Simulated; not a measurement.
Cost and result up the ladder for cis-Pt(CN)2(PF3)2 (P₂PtC₂N₂F₆) (13 atoms). The state is a singlet with charge 0. Geometry: PBE-D4/def2-SVP.

Cartesian coordinates in Å:
```
Pt 0.362 0.378 0.146
C 1.027 1.111 1.881
N 1.386 1.511 2.928
C 1.586 1.622 -0.826
N 2.289 2.334 -1.444
P -0.256 -0.312 -1.930
F -0.853 0.791 -2.900
F -1.370 -1.442 -2.072
F 0.883 -0.923 -2.849
P -0.950 -0.950 1.443
F -0.207 -1.898 2.474
F -1.919 -2.003 0.743
F -1.976 -0.219 2.406
```

The program on 6 threads of Intel Xeon on a shared host. Times are rough, and most runs start from the orbitals of an earlier one. PBE0-D4/def2-TZVP serves as the yardstick here, not as an exact answer. Differences are given only for rows in sets of like size (and for xTB, whose basis is part of the method), since another set adds its own error. Binding counts from free atoms at the same level (Pt triplet, C triplet, N quartet, P quartet, F doublet; other spins of the atoms weren't run), without zero-point energy or a counterpoise term.

In the def2 sets Pt takes a core potential; there is no spin–orbit coupling. Correlated methods freeze 20 core orbitals; core or outer-core shells of Pt are correlated, in sets that lack core-valence functions. The rows differ in basis, and correlated rows in double-zeta sets carry the largest basis error.

Correlated methods converge slowly with the basis, most of all in double-zeta sets.

| level | functions | wall time | binding energy per atom (eV) | difference from PBE0-D4/def2-TZVP (eV) | remarks |
| --- | --- | --- | --- | --- | --- |
| PBE-D4/def2-SVP | 208 | 4.2 s | 4.74 | – | – |
| LDA (SPW92)/def2-TZVP | 424 | 7 s | 5.56 | 1.03 | – |
| PBE0-D4/def2-SVP | 208 | 7.5 s | 4.42 | – | – |
| MP2/def2-SVP | 208 | 9 s | 4.34 | – | test for broken spin undecided |
| PBE-D4/def2-TZVP | 424 | 11 s | 4.82 | 0.28 | – |
| r2SCAN-D4/def2-TZVP (with forces) | 424 | 21 s | 4.59 | 0.05 | – |
| PBE0-D4/def2-TZVP | 424 | 32 s | 4.53 | 0.00 | – |
| PBE-QIDH/def2-TZVP | 424 | 46 s | 4.49 | -0.04 | test for broken spin undecided |
